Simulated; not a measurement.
Spin states of [Li(OH)]+, started from a rough parent molecule geometry. Each multiplicity (2, 4) was relaxed separately, from its own PBE0/def2-TZVP geometry; that of the doublet:

```xyz
3

Li    -1.0118    -0.8821    -0.7877
O      0.2467     0.2741     0.0154
H      0.7651     0.6080     0.7723
```

Charge 1. Energies are electronic, without zero-point terms. Only these multiplicities were tried. The multiplicity alone is fixed; the spatial state is the one that the search reached.

Results with frozen-core CCSD(T)/def2-TZVP (unrestricted):

```tsv
state	ΔE (kcal/mol)	<S²> of the reference	point group	bonding	Hessian
doublet	0.0	0.76	Cs	same bonds	minimum
quartet	113.6	3.76	Cs	separated LiO + H (closest contact O···H 3.8 Å, total charge +1)	very flat minimum (lowest mode 6i cm⁻¹; its symmetry is not resolved)
```

- doublet: distances Li1–O2 1.903 Å.
- quartet: distances Li1–O2 2.090 Å.

Frozen core orbitals: 1, fewer than the noble-gas cores hold.
quartet: Which piece holds the charge and spin is not read from the run.
quartet: Distances between the pieces and their soft modes are only loosely converged.
